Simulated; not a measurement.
Results of a calculation; reference values are marked as such.
Species: Sg4+. Configuration: [Rn] 5f14 6d1 6f1 (not the ground configuration).

Level of theory: scalar-relativistic Kohn-Sham, PBEsol, spin-polarised, spherical densities, point nucleus; open shells are filled with parallel spins first (spin-orbit coupling, left out, can overturn this in heavy ions) (a radial shooting solver on a logarithmic mesh with Libxc functionals).

Energy parts (hartree):
total: -40521.0054
kinetic: 51884.6742
electron-nucleus: -106304.2903
Hartree: 14503.3236
exchange-correlation: -604.7130

Orbitals (lengths in bohr, moments of r in powers of bohr; <r^-3> diverges for s and p1/2; r(max) is where P^2 peaks):
orbital,occ.,eigenvalue (hartree),r(max),<r^-3>,<r^2>,<r^4>
1s down,1,-6119.831,0.006027,-,0.0001686,8.665e-08
1s up,1,-6119.831,0.006027,-,0.0001686,8.665e-08
2s up,1,-1214.493,0.03797,-,0.002474,0.00001097
2s down,1,-1214.491,0.03797,-,0.002474,0.00001097
2p up,3,-942.2960,0.03433,89390,0.002456,0.00001217
2p down,3,-942.2950,0.03433,89390,0.002456,0.00001217
3s up,1,-321.2752,0.1091,-,0.01600,0.0003884
3s down,1,-321.2746,0.1091,-,0.01600,0.0003884
3p up,3,-248.1289,0.1161,22970,0.01854,0.0005384
3p down,3,-248.1283,0.1161,22970,0.01854,0.0005384
3d up,5,-199.3531,0.09578,2178,0.01570,0.0004273
3d down,5,-199.3521,0.09578,2178,0.01570,0.0004273
4s up,1,-89.84944,0.2418,-,0.07193,0.007371
4s down,1,-89.84844,0.2418,-,0.07193,0.007371
4p up,3,-66.17141,0.2668,6497,0.08879,0.01140
4p down,3,-66.17050,0.2668,6497,0.08879,0.01140
4d up,5,-47.58822,0.2693,575.9,0.09574,0.01389
4d down,5,-47.58714,0.2693,575.9,0.09574,0.01389
4f up,7,-29.53841,0.2282,134.5,0.08823,0.01324
4f down,7,-29.53730,0.2282,134.5,0.08822,0.01324
5s up,1,-23.08739,0.4861,-,0.2846,0.1126
5s down,1,-23.08474,0.4861,-,0.2846,0.1126
5p up,3,-15.35623,0.5516,1770,0.3768,0.2007
5p down,3,-15.35381,0.5516,1769,0.3768,0.2007
5d up,5,-8.78978,0.6105,134.7,0.4966,0.3660
5d down,5,-8.78738,0.6105,134.7,0.4964,0.3655
6s up,1,-5.04505,0.9942,-,1.281,2.317
6s down,1,-5.03266,0.9933,-,1.274,2.289
6p up,3,-3.13783,1.211,309.1,1.997,5.762
6p down,3,-3.11072,1.207,314.0,1.976,5.629
5f up,7,-2.77985,0.7033,19.90,0.8648,1.344
5f down,7,-2.77313,0.7031,19.98,0.8577,1.313
6d up,1,-1.63124,1.596,14.67,3.817,22.12
6d down,0,-1.58323,1.582,15.13,3.749,21.29
7s up,0,-1.57499,2.212,-,6.289,54.86
7s down,0,-1.51607,2.208,-,6.216,53.36
7p up,0,-1.13438,2.818,61.07,9.939,136.0
7d up,0,-0.73769,3.858,3.700,17.97,446.0
6f up,1,-0.71919,2.967,0.9076,12.57,236.2
7f up,0,-0.41591,6.358,0.4466,43.53,2630

The highest occupied level is 6f up at -19.570 eV. The configuration is held as typed, so some empty levels lie below it. The density falls to 0.001 e/bohr^3 at r = 4.22 bohr.

Run time: the calculation behind this took 0.5 s (wall time) on one thread (processor not recorded).
